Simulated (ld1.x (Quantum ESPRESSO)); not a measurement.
**Plane-wave convergence, TM potential for niobium**

```
Element                 : Nb
Generator               : ld1.x (Quantum ESPRESSO) 7.5
Type                    : norm-conserving Troullier–Martins (Kleinman–Bylander form)
Functional              : PBEsol
Relativity              : fully relativistic
Frozen core             : [Kr]
Valence charge          : 5
Reference configuration : 4d4 5s0.5 5p0.5
Partial waves           : 5s (bound): rc 2.50 bohr; 5p (bound): rc 3.90 bohr; 4d (bound): rc 1.70 bohr
Local potential         : the d channel
Core correction         : a·sin(br)/r model core inside 1.15 bohr
```

Open shells are filled in proportion to 2j + 1 (rel_dist='average').

The pseudo-atom Hamiltonian at the reference potential is diagonalised in spherical Bessel functions j_l(qr) that vanish at 20 bohr, with q² up to the cutoff. All-electron valence levels (Ry): 5s -0.3262, 5p1/2 -0.1109, 5p3/2 -0.1038, 4d3/2 -0.2747, 4d5/2 -0.2631.

Q: How do the lowest levels (Ry) of each channel move with the cutoff, and are there ghosts?

A:

```
cutoff (Ry)     s #1     s #2     s #3  p1/2 #1  p1/2 #2  p3/2 #1  p3/2 #2  d3/2 #1  d5/2 #1    f #1    f #2  Σ f·Δε (mRy)
          8  -3.0225  -0.3215  -0.0124  -0.1109   0.0288  -0.1038   0.0306  -0.0447  -0.0447  0.0861  0.2060         894.3
         10  -3.7584  -0.3242  -0.0126  -0.1109  -0.0200  -0.1844  -0.1037  -0.0823  -0.0823  0.0861  0.2060         742.9
         12  -4.2520  -0.3254  -0.0126  -0.4221  -0.1108  -0.5887  -0.1038  -0.1237  -0.1237  0.0861  0.2059         576.3
         18  -4.7586  -0.3257  -0.0127  -1.0462  -0.1108  -1.2035  -0.1038  -0.2109  -0.2109  0.0861  0.2059         227.3
         21  -4.8157  -0.3258  -0.0127  -1.1711  -0.1108  -1.3259  -0.1038  -0.2330  -0.2330  0.0861  0.2059         139.1
         25  -4.8432  -0.3260  -0.0127  -1.2766  -0.1108  -1.4289  -0.1038  -0.2479  -0.2479  0.0861  0.2059          79.3
         30  -4.8608  -0.3261  -0.0128  -1.3214  -0.1108  -1.4722  -0.1038  -0.2603  -0.2603  0.0861  0.2059          29.6
         35  -4.8670  -0.3261  -0.0128  -1.3365  -0.1108  -1.4866  -0.1038  -0.2655  -0.2655  0.0861  0.2059           9.0
         45  -4.8686  -0.3261  -0.0128  -1.3408  -0.1108  -1.4906  -0.1038  -0.2675  -0.2675  0.0861  0.2059           0.7
         50  -4.8688  -0.3261  -0.0128  -1.3409  -0.1108  -1.4907  -0.1038  -0.2677  -0.2677  0.0861  0.2059           0.2
         55  -4.8691  -0.3261  -0.0128  -1.3409  -0.1108  -1.4907  -0.1038  -0.2677  -0.2677  0.0861  0.2059           0.1
        400  -4.8698  -0.3262  -0.0128  -1.3412  -0.1108  -1.4910  -0.1038  -0.2677  -0.2677  0.0861  0.2059           0.0
```

Result: ghost states, extra bound levels that the all-electron valence spectrum of the same l lacks: s at -66.3 eV, p3/2 at -20.3 eV, p1/2 at -18.2 eV (a true bound ghost makes a file unfit for plane-wave use); 10 mRy is reached at 35 Ry and 1 mRy at 45 Ry.

1 of 7 tests not solved or not reliable.

Cost: the run behind this took 3.2 s (wall time) on one thread (processor not recorded).
